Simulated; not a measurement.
Cost and result up the ladder for AlMe3 (C3H9Al) (13 atoms). Total charge 0; singlet. Geometry: B3LYP-D4/def2-SVP.

```xyz
13

Al    0.0060   -0.0037    0.0062
C    -1.1600    0.6375    1.4541
C     1.5069    1.1057   -0.6130
C    -0.3412   -1.7468   -0.8353
H    -1.9407   -0.0833    1.7482
H    -1.6688    1.5750    1.1619
H    -0.5743    0.8842    2.3586
H     1.3738    1.3870   -1.6744
H     2.4602    0.5480   -0.5685
H     1.6381    2.0379   -0.0391
H     0.3905   -2.0198   -1.6135
H    -1.3435   -1.7646   -1.3022
H    -0.3471   -2.5570   -0.0831
```

The program on 2 threads of Intel Xeon Platinum 8375C on a shared host. Times are rough, and most runs start from the orbitals of an earlier one. ωB97M-V/def2-TZVP serves as the yardstick here, not as an exact answer. Differences are given only for rows in sets of like size (and for xTB, whose basis is part of the method), since another set adds its own error. Binding counts from free atoms at the same level (Al doublet, C triplet, H doublet; other spins of the atoms weren't run), without zero-point energy or a counterpoise term.

Correlated methods freeze 8 core orbitals.

Correlated methods converge slowly with the basis.

| level | functions | wall time | binding energy per atom (eV) | difference from ωB97M-V/def2-TZVP (eV) |
| --- | --- | --- | --- | --- |
| PBE-D4/def2-SVP | 105 | 1.5 s | 3.80 | – |
| HF/def2-TZVP | 184 | 1.6 s | 2.88 | -0.89 |
| PBE0-D4/def2-SVP | 105 | 1.9 s | 3.78 | – |
| revPBE-D4/def2-TZVP | 184 | 2.3 s | 3.72 | -0.05 |
| PBE-D4/def2-TZVP (with forces) | 184 | 3.2 s | 3.79 | 0.02 |
| PBE0-D4/def2-TZVP | 184 | 3.8 s | 3.76 | 0.00 |
| r2SCAN-D4/def2-TZVP | 184 | 4.5 s | 3.77 | 0.00 |
| ωB97M-V/def2-TZVP | 184 | 9.5 s | 3.76 | 0.00 |
| CCSD(T)/def2-TZVP | 184 | 37 s | 3.63 | -0.13 |
